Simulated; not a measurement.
Reactions of C₂H₅FSSi (`C=C(F)S[SiH3]`).

Isolated molecules relaxed with PBE0-D4/def2-TZVP; ΔE leaves out vibrations. CCSD(T)/CBS adds triple-zeta CCSD(T) − MP2 to the extrapolated MP2 energy (def2 sets, frozen cores). This one scheme is used for every species, atoms too. Functionals use def2-TZVPP. Open shells (•) are unrestricted, without spin–orbit coupling. Spin–orbit coupling would lower the free atoms: a little for C, F, S, Si. Elements past krypton have def2 core potentials. For Sn outer-core shells are correlated without core-valence functions, so the limit isn't a true one: a few kJ/mol of doubt a bond, and 10 to 20 or more in all where bonds break to atoms. Each species was taken in one conformer, which may not be the lowest.

| reaction | CCSD(T)/CBS(def2) (kcal/mol) |
| --- | --- |
| `C=C(F)S[SiH3]` + `CB(C)O` → `CB(C)O[SiH3]` + `C=C(F)S` | -5.2 |
| `C=C(F)S[SiH3]` + HCl → `C=C(F)Cl` + `[SiH3]S` | 4.8 |
| `C=C(F)S[SiH3]` + `O[SiH](O)[SiH3]` → `O[SiH](O)[SiH2][SiH3]` + `C=C(F)S` | 12.0 |
| `C=C(F)S[SiH3]` + `[NH2][SnH2][OH]` → `[OH][SnH2][NH][SiH3]` + `C=C(F)S` | ? |
| `C=C(F)S[SiH3]` + HCl → `C=C(Cl)S[SiH3]` + H–F | ? |
| `C=C(F)S[SiH3]` + NH₃ → `C=C(N)S[SiH3]` + H–F | ? |
| `C=C(F)S[SiH3]` + `NC(O)(O)F` → `OC(O)(F)N[SiH3]` + `C=C(F)S` | 4.4 |
| `C=C(F)S[SiH3]` → `C=C(F)S` + `[SiH2]` | 70.7 |
| `C=C(F)S[SiH3]` → 2 C• + F• + 5 H• + S• + Si• | 855.2 |
| `C=C(F)S[SiH3]` + `CCO` → `C=C(F)C(C)O` + `[SiH3]S` | -7.8 |

Question: Fill in the missing values. (An estimate is asked.)

Answer: Computed: `C=C(F)S[SiH3]` + `[NH2][SnH2][OH]` → `[OH][SnH2][NH][SiH3]` + `C=C(F)S`: -1.4 kcal/mol; `C=C(F)S[SiH3]` + HCl → `C=C(Cl)S[SiH3]` + H–F: -4.6 kcal/mol; `C=C(F)S[SiH3]` + NH₃ → `C=C(N)S[SiH3]` + H–F: -9.6 kcal/mol.

Largest T1 diagnostic: 0.014, for `[SiH2]`.

Wall times of runs on species here (2 to 14 atoms): PBE0-D4/def2-TZVPP single point (20 runs), 0.15 to 6 s each on 2 to 4 threads; CCSD(T)/def2-TZVPP single point (20 runs), 0.25 s to 7.7 min each on 2 to 4 threads, plus one NVIDIA H100 GPU for one of the runs. They ran on various AMD EPYC and Arm Neoverse processors (where recorded). Some hosts and some GPUs were shared with other jobs. The program was a development build.
